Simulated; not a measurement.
Question: These are the eigenvalues of the occupied orbitals of an atom or ion with whole-number occupations (hartree). Calculated with a radial shooting solver on a logarithmic mesh with Libxc functionals: Dirac Kohn-Sham, PBE, spin-unpolarised, spherical densities, point nucleus.

orbital  eigenvalue
1s1/2     -5799.858
2s1/2     -1138.915
2p1/2     -1101.298
2p3/2     -836.3207
3s1/2     -299.2526
3p1/2     -282.3928
3p3/2     -219.3929
3d3/2     -194.5165
3d5/2     -182.8540
4s1/2     -82.54139
4p1/2     -74.72924
4p3/2     -57.32598
4d3/2     -45.51065
4d5/2     -42.51003
4f5/2     -26.94690
4f7/2     -26.09426
5s1/2     -20.59363
5p1/2     -17.31072
5p3/2     -12.64223
5d3/2      -7.96358
5d5/2      -7.28190
6s1/2      -4.11922
6p1/2      -3.07964
6p3/2      -2.26501
5f5/2      -2.01702
5f7/2      -1.90231
7s1/2      -1.10431

Which element is it, and in what charge state? The configuration may be excited. Open shells, if any, fill j = l - 1/2 first.

Answer: Z = 104, rutherfordium, charge +3: Rf3+ in [Rn] 5f13 7s2. The list shows which subshells hold electrons but not how many an open one holds; the 1s level, -5799.9 hartree, gives Z - s = 107.7 by -(Z - s)^2/2, which with screening and relativity narrows Z to a few neighbours, and the depths of the outer levels then fix element, charge and occupations together.

Cost: the calculation behind this took 0.21 s on one thread of Arm Neoverse V2. The host was shared with other jobs, which can slow a run.
